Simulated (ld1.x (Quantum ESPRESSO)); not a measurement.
**Pseudopotential generation for Pr: RRKJ, PBE, scalar-relativistic.**

| Item | Value |
| --- | --- |
| Element | Pr (Z = 59) |
| Generator | ld1.x (Quantum ESPRESSO) 7.5 |
| Type | norm-conserving RRKJ (Kleinman–Bylander form) |
| Functional | PBE |
| Relativity | scalar-relativistic |
| Frozen core | [Xe] |
| Valence charge | 5 |
| Reference configuration | 4f3 5d0 6s2 6p0 |
| Partial waves | 6s (bound): rc 3.85 bohr; 6p (bound, empty): rc 3.55 bohr; 5d (bound, empty): rc 3.40 bohr; 4f (bound): rc 1.20 bohr |
| Local potential | all-electron potential smoothed inside 3.70 bohr (lloc = -2) |
| Core correction | Bessel-smoothed model core inside 0.65 bohr |

All-electron outer shells of the reference configuration (PBE, scalar-relativistic, ld1.x):

```csv
shell,level (eV),outermost node (bohr),outermost maximum (bohr)
5s,-39.03,0.74,1.35
5p,-21.47,0.79,1.53
6s,-3.46,1.81,3.85
5d,-2.02,0.91,2.28
4f,-1.25,–,0.69
6p,-1.24,2.18,5.13
```

Question: Does this generation succeed?

Answer: No. ld1.x (Quantum ESPRESSO) 7.5 stopped with "compute_chi: n is too large": the Bessel-function wave could not be built (negative determinant in compute_phi), and the routine for χ then failed on it.

Run time: the run behind this lasted 1 s of wall time on one thread (processor not recorded).
